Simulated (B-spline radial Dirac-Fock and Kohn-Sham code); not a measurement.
**Atomic SCF run for Np**

ΔSCF core binding energies without Breit or QED terms, calculated with a radial B-spline solver. Keys: rel is the Hamiltonian (dirac, or spin-free x2c and nr, where L3 and M5 stand for the whole 2p and 3d shells), method is hf or an exchange,correlation pair (spin-unpolarised, also for the hole states), nuc the nuclear model, radius_factor scales its radius, rmax is the box in bohr, h the logarithmic mesh step, order the B-spline order, points the quadrature points per cell, c_factor scales the speed of light, and damp, ndamp, maxit and tol steer the iteration. The run stops when the commutator error falls below 10·tol·max(1, Z/10), or the numerical noise floor, and the energy has settled to about 1e-8 Ha; the virial ratio is −V/T.

Input (task.json):

```json
{"items": [{"Z": 93, "q": 0, "cfg": [[1, 0, 2], [2, 0, 2], [2, 1, 6], [3, 0, 2], [3, 1, 6], [3, 2, 10], [4, 0, 2], [4, 1, 6], [4, 2, 10], [4, 3, 14], [5, 0, 2], [5, 1, 6], [5, 2, 10], [5, 3, 4], [6, 0, 2], [6, 1, 6], [6, 2, 1], [7, 0, 2]], "A": 237, "rrms": 5.7436, "do": "settings", "holes": ["K", "L3", "M5"],
  "settings": [{"rel": "dirac", "method": "hf", "nuc": "fermi", "radius_factor": 1.0, "rmax": 45.0, "h": 0.3, "order": 8, "points": 2, "c_factor": 1.0, "maxit": 58, "damp": 0.5, "ndamp": 3, "tol": 1e-08}]}]}
```

Command: `python xray2_run.py task.json out`

Ground-state iterations:

```
iter   energy (Ha)        error
   1   -28837.79877942  3.83e+00
   2   -28843.38620593  3.65e-01
   3   -28846.21438514  1.12e-01
   4   -28846.52132245  4.42e-02
   5   -28846.57279883  1.55e-02
   6   -28846.58085329  5.84e-03
   7   -28846.58177838  2.26e-03
   8   -28846.58203105  1.16e-03
   9   -28846.58211130  2.80e-04
  10   -28846.58211418  4.37e-05
  11   -28846.58211433  4.99e-06
  12   -28846.58211433  7.25e-07
```

The ground state converged in 12 iterations, with total energy -28846.58211 Ha, virial ratio 1.81354 and highest orbital energy -4.97 eV. ΔSCF binding energies: K (1s) 119433.7 eV, L3 (2p3/2) 17675.7 eV, M5 (3d5/2) 3678.4 eV.

Question: One setting is unsound. Which, and why?

Answer: points is too small to integrate the splines. With the default settings (Dirac Hartree-Fock): The ground state converged in 12 iterations, with total energy -28846.81705 Ha, virial ratio 1.81349 and highest orbital energy -4.98 eV. ΔSCF binding energies: K (1s) 119434.3 eV, L3 (2p3/2) 17675.7 eV, M5 (3d5/2) 3678.6 eV.
